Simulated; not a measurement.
Task: All-electron atom: Cf2+ in [Rn] 5f10. Method: scalar-relativistic Kohn-Sham, B86b exchange with PBE correlation, spin-polarised, spherical densities, finite nucleus; open shells are filled with parallel spins first (spin-orbit coupling, left out, can overturn this in heavy ions); Fermi nuclear charge, rms radius 5.84 fm (estimated from 0.836 A^(1/3) + 0.57 fm); computed with a radial shooting solver on a logarithmic mesh with Libxc functionals. Some entries of the table are withheld. Estimate them.

orbital,occ.,eigenvalue (eV),<r^2> (bohr^2),<r> (bohr)
1s down,1,-135510.0,0.0002179,0.01240
1s up,1,-135510.0,0.0002179,0.01240
2s up,1,-25983.37,0.003227,0.05199
2s down,1,-25983.36,0.003227,0.05199
2p up,3,-21082.86,0.002991,0.04935
2p down,3,-21082.85,0.002991,0.04935
3s up,1,-6701.808,0.02069,0.1343
3s down,1,-6701.300,0.02069,0.1343
3p up,3,-5360.961,0.02278,0.1400
3p down,3,-5360.421,0.02278,0.1400
3d up,5,-4306.797,0.01908,0.1278
3d down,5,-4306.373,0.01908,0.1278
4s up,1,-1778.817,0.09417,0.2889
4s down,1,-1778.499,0.09418,0.2889
4p up,3,-1341.809,0.1119,0.3140
4p down,3,-1341.550,0.1119,0.3140
4d up,5,-940.4471,0.1211,0.3247
4d down,5,-940.1573,0.1211,0.3246
4f up,7,-529.4943,0.1159,0.3156
4f down,7,-529.0173,0.1158,0.3156
5s up,1,-416.1712,0.3889,0.5899
5s down,1,-414.6281,0.3878,0.5891
5p up,3,-277.3170,0.5001,0.6676
5p down,3,-275.3222,0.4985,0.6665
5d up,5,-141.7282,0.6800,0.7739
5d down,5,-139.3761,0.6783,0.7727
6s up,1,-71.3767,1.888,1.300
6s down,1,-69.2643,1.912,1.308
6p up,3,-39.1263,3.018,1.637
6p down,3,-37.6244,3.094,1.657
5f up,7,-19.3292,(1),1.170
5f down,3,-17.0784,(2),1.198
7s up,0,-15.4772,12.00,3.281
7s down,0,-15.1083,12.33,3.326
6d up,0,-13.3791,8.104,2.648
6d down,0,-12.7744,8.587,2.724
7p up,0,-9.9935,20.66,4.304
7p down,0,-9.7708,21.33,4.371

Result: 
(1) 5f up <r^2> (bohr^2): 1.688
(2) 5f down <r^2> (bohr^2): 1.793

Cost: the calculation behind this took 4.2 s on one thread (processor not recorded).
